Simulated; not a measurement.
C5H5F2NbO⁺, that is NbCpOF2 with one electron fewer. Total charge 1; doublet. Geometry PBE0-D4/def2-SVP, that of the neutral singlet; atoms count from 1.

```xyz
14

Nb   -1.091   -0.309   -0.796
C     1.207    0.739   -0.395
C     1.289   -0.640   -0.101
C     0.423   -0.915    0.991
C    -0.200    0.301    1.368
C     0.275    1.318    0.499
H     1.719    1.254   -1.207
H     1.886   -1.375   -0.640
H     0.252   -1.888    1.451
H    -0.934    0.422    2.164
H    -0.042    2.360    0.506
O    -2.402   -1.081   -0.048
F    -0.583   -1.432   -2.216
F    -1.800    1.247   -1.577
```

In the def2 sets Nb takes a core potential; there is no spin–orbit coupling.

Question: Estimate the Mulliken populations from the PBE0/def2-TZVP orbitals of the program.

Answer: 
```json
{"atom": "Nb1", "charge (e)": "1.45", "spin (α − β)": "-0.11", "d electrons": "2.76"}
{"atom": "C2", "charge (e)": "0.02", "spin (α − β)": "0.48", "d electrons": "–"}
{"atom": "C3", "charge (e)": "-0.12", "spin (α − β)": "-0.03", "d electrons": "–"}
{"atom": "C4", "charge (e)": "-0.10", "spin (α − β)": "0.20", "d electrons": "–"}
{"atom": "C5", "charge (e)": "-0.09", "spin (α − β)": "0.26", "d electrons": "–"}
{"atom": "C6", "charge (e)": "-0.14", "spin (α − β)": "-0.08", "d electrons": "–"}
{"atom": "H7", "charge (e)": "0.23", "spin (α − β)": "-0.02", "d electrons": "–"}
{"atom": "H8", "charge (e)": "0.22", "spin (α − β)": "0.00", "d electrons": "–"}
{"atom": "H9", "charge (e)": "0.23", "spin (α − β)": "-0.01", "d electrons": "–"}
{"atom": "H10", "charge (e)": "0.23", "spin (α − β)": "-0.01", "d electrons": "–"}
{"atom": "H11", "charge (e)": "0.22", "spin (α − β)": "0.00", "d electrons": "–"}
{"atom": "O12", "charge (e)": "-0.38", "spin (α − β)": "0.29", "d electrons": "–"}
{"atom": "F13", "charge (e)": "-0.39", "spin (α − β)": "0.01", "d electrons": "–"}
{"atom": "F14", "charge (e)": "-0.39", "spin (α − β)": "0.01", "d electrons": "–"}
```
Mulliken values depend strongly on the basis.

Question: Where does the spin sit?

Answer: Summed by element: Nb -0.11, C 0.84, H -0.04, O 0.29, F 0.01, of 1 unpaired in all. Largest on single atoms: C2 0.48, O12 0.29, C5 0.26.

Question: And the Mayer bond orders between heavy atoms (over 0.3)?

Answer: Nb1–O12 2.00 (1.70 Å); Nb1–F13 0.96 (1.88 Å); Nb1–F14 0.95 (1.88 Å); C2–C3 1.15 (1.41 Å); C2–C6 1.17 (1.42 Å); C3–C4 1.39 (1.42 Å); C4–C5 1.07 (1.42 Å); C5–C6 1.36 (1.42 Å).
